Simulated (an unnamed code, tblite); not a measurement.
Cost and result up the ladder for TiCp(OEt)3 (C₁₁H₂₀O₃Ti) (35 atoms). Charge 0, multiplicity 1. Geometry: PBE-D4/def2-SVP.

```xyz
35

Ti    0.1397   -0.0072   -0.4638
C     1.5855    0.2993   -2.3677
C     2.1571    1.0021   -1.2683
C     1.2738    2.0693   -0.9211
C     0.1535    2.0163   -1.7955
C     0.3432    0.9138   -2.6848
H     1.9941   -0.6050   -2.8328
H     3.0996    0.7514   -0.7659
H     1.4199    2.7878   -0.1050
H    -0.7200    2.6801   -1.7670
H    -0.3580    0.5834   -3.4616
O     0.8210   -1.7062   -0.4761
C     0.2198   -2.8595    0.0696
C     0.5224   -3.0156    1.5573
H    -0.8864   -2.8241   -0.0886
H     0.5970   -3.7486   -0.4902
H     0.0692   -3.9465    1.9560
H     1.6172   -3.0588    1.7306
H     0.1169   -2.1545    2.1254
O    -1.6184   -0.2657   -0.7778
C    -2.8043    0.0667   -1.4361
C    -3.6727    0.9943   -0.5914
H    -2.5792    0.5473   -2.4206
H    -3.3627   -0.8716   -1.6670
H    -4.6236    1.2284   -1.1126
H    -3.9128    0.5223    0.3824
H    -3.1424    1.9465   -0.3856
O     0.1686    0.4887    1.2777
C     0.7839    1.1487    2.3431
C     2.1346    0.5367    2.7094
H     0.9155    2.2332    2.0973
H     0.1004    1.1138    3.2264
H     2.5861    1.0671    3.5732
H     2.0216   -0.5339    2.9760
H     2.8402    0.6000    1.8550
```

The unnamed code on 2 threads of AMD EPYC 7R13 on a shared host and a share (18 GiB) of an NVIDIA H100 80GB HBM3; xTB runs through tblite. Times are rough, summed over both states, and most runs start from the orbitals of an earlier one. B2PLYP/def2-TZVP serves as the yardstick here, not as an exact answer. The other state is a doublet.

The xTB rows come from tblite. Correlated methods freeze 19 core orbitals; core or outer-core shells of Ti are correlated, in sets that lack core-valence functions. Single mean-field runs in def2-TZVP are fitted with def2-universal-jkfit. HOMO above LUMO, or a gap near zero within one spin, warns that the state may not be the lowest or that an electron is smeared out.

Correlated methods converge slowly with the basis.

Raw xTB energies of ions are shifted by several eV.

| level | functions | wall time | vertical IE (eV) | difference from B2PLYP/def2-TZVP (eV) | remarks |
| --- | --- | --- | --- | --- | --- |
| GFN2-xTB | 85 | – | 12.13 | 3.93 | – |
| GFN1-xTB | 105 | – | 13.36 | 5.16 | – |
| PBE-D4/def2-TZVP (with forces) | 599 | 31 s | 7.81 | -0.40 | gap within one spin near zero (+1 doublet) |
| PBE0-D4/def2-TZVP | 599 | 33 s | 8.22 | 0.02 | – |
| B2PLYP/def2-TZVP | 599 | 42 s | 8.20 | 0.00 | test for broken spin undecided (singlet) |
